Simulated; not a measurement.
Question: Coulomb parameter of the 5f shell of the thorium ion Th+ in the model configuration [Rn] 5f1 6d1 7s1, as a second difference U = [E(n + 0.25) + E(n - 0.25) - 2 E(n)] / (0.25)^2 with all orbitals relaxed. "Bare": the charge of the atom changes with n. "Screened": the 7s shell takes up the change at fixed total charge, which measures U(5f,5f) + U(7s,7s) - 2 U(5f,7s). Method: scalar-relativistic Kohn-Sham, PBEsol, spin-unpolarised, spherical densities, finite nucleus; Fermi nuclear charge, rms radius 5.7848 fm; computed with a radial shooting solver on a logarithmic mesh with Libxc functionals. Estimate both.

Answer: U(bare) = 9.965 eV, U(screened by 7s) = 2.548 eV, against the Slater integral F0(5f,5f) = 14.724 eV with frozen orbitals.

Time and hardware: 5 timed runs behind this took 0.24 to 0.26 s of wall time each (median 0.25 s), on one thread (processor not recorded).
